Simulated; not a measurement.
Input (CCSD(T)/6-31G*):

Input:
```yaml
crystal:
  periodic: [false, false, false]
  atoms:
    - {symbol: Mg, position_ang: [0.00000000, 0.00000000, 0.00000000]}
    - {symbol: Cl, position_ang: [0.00000000, 0.00000000, 2.24671056]}
    - {symbol: Cl, position_ang: [-0.00000000, -0.00000000, -2.24671056]}
basis:
  gaussian:
    orbitals: 6-31G*
total_charge: 1
magnetization: {spin_polarized: true, initial_magnetization: 1}
correlation: {method: ccsd_t, electrons: outside_noble_gas}
```

Output:

```
Functional definition: HF
integrals: 0.03 GiB planned
465 factors; integrals over basis functions are off by at most 3.9e-4 eV
mean field: 0.14 GiB planned
mean field evaluation 1: about -30429.1680 eV, gradient 1.4e1 eV
mean field evaluation 2: about -30429.1944 eV, gradient 1.4e1 eV
mean field evaluation 4: about -30430.7171 eV, gradient 1.0e0 eV
mean field evaluation 8: about -30430.7413 eV, gradient 2.1e-2 eV
mean field evaluation 16: about -30430.7413 eV, gradient 1.9e-4 eV
mean field evaluation 32: about -30430.6960 eV, gradient 8.0e-2 eV
mean field evaluation 64: about -30430.7294 eV, gradient 8.5e-1 eV
mean field evaluation 96: about -30430.6228 eV, gradient 1.6e0 eV
mean field evaluation 128: about -30430.3217 eV, gradient 8.2e-5 eV
mean field evaluation 160: about -30431.4443 eV, gradient 8.9e-3 eV
mean field evaluation 192: about -30431.4442 eV, gradient 7.2e-2 eV
mean field evaluation 224: about -30427.6810 eV, gradient 1.2e-1 eV
mean field evaluation 256: about -30427.6832 eV, gradient 3.9e-2 eV
mean field evaluation 288: about -30427.6811 eV, gradient 2.3e-3 eV
mean field evaluation 320: about -30427.6021 eV, gradient 8.9e-2 eV
mean field evaluation 352: about -30430.7413 eV, gradient 2.1e-2 eV
mean field evaluation 384: about -30430.1358 eV, gradient 9.2e-4 eV
mean field evaluation 416: about -30430.5636 eV, gradient 1.1e-1 eV
mean field evaluation 448: about -30430.5638 eV, gradient 2.4e-4 eV
mean field evaluation 480: about -30427.6018 eV, gradient 4.7e-4 eV
mean field evaluation 512: about -30430.5638 eV, gradient 5.2e-4 eV
mean field evaluation 544: about -30430.1358 eV, gradient 2.0e-6 eV
mean field evaluation 576: about -30427.6003 eV, gradient 3.6e-1 eV
mean field evaluation 608: about -30431.4443 eV, gradient 1.5e-4 eV
mean field evaluation 640: about -30427.6811 eV, gradient 9.5e-3 eV
mean field evaluation 672: about -30427.6044 eV, gradient 5.7e-4 eV
mean field -30431.44434087 eV, -1118.3349523530 hartree, gradient 2.7e-6 eV, S^2 0.756010; 18 other end points of the search recorded, 0 dependent functions left out
determinant -30431.44434087 eV, -1118.3349523530 hartree, with singles and doubles -30439.19564258 eV, -1118.6198074368 hartree
determinant -30430.74126868 eV, -1118.3091149269 hartree, with singles and doubles -30439.09385767 eV, -1118.6160669104 hartree
determinant -30430.56379069 eV, -1118.3025927311 hartree, with singles and doubles -30438.95645035 eV, -1118.6110172846 hartree
determinant -30430.32169813 eV, -1118.2936959936 hartree, with singles and doubles -30438.21455942 eV, -1118.5837532958 hartree
determinant -30430.13581294 eV, -1118.2868648388 hartree, with singles and doubles -30438.31540365 eV, -1118.5874592528 hartree
determinant -30429.05033892 eV, -1118.2469744041 hartree, with singles and doubles -30437.44493861 eV, -1118.5554702526 hartree
determinant -30431.44434087 eV, -1118.3349523530 hartree, with singles and doubles -30439.19823539 eV, -1118.6199027211 hartree
determinant -30430.74126868 eV, -1118.3091149269 hartree, with singles and doubles -30439.10236480 eV, -1118.6163795416 hartree
determinant -30430.56379069 eV, -1118.3025927311 hartree, with singles and doubles -30438.96662511 eV, -1118.6113912000 hartree
15 core orbitals not correlated
reference -30431.44434087 eV, -1118.3349523530 hartree; 8, 7 occupied and 34, 35 virtual orbitals, 465 factors
second order -6.93165698 eV of doubles, -0.00000000 eV of singles
coupled cluster: 0.14 GiB planned
cycle   1  -7.75389489 eV  change   -3.6e-7 eV  update   3.1e-6
perturbative correction -0.17239453 eV, -0.0063353821 hartree
Total energy: -30439.37063028 eV, -1118.6262381164 hartree
```
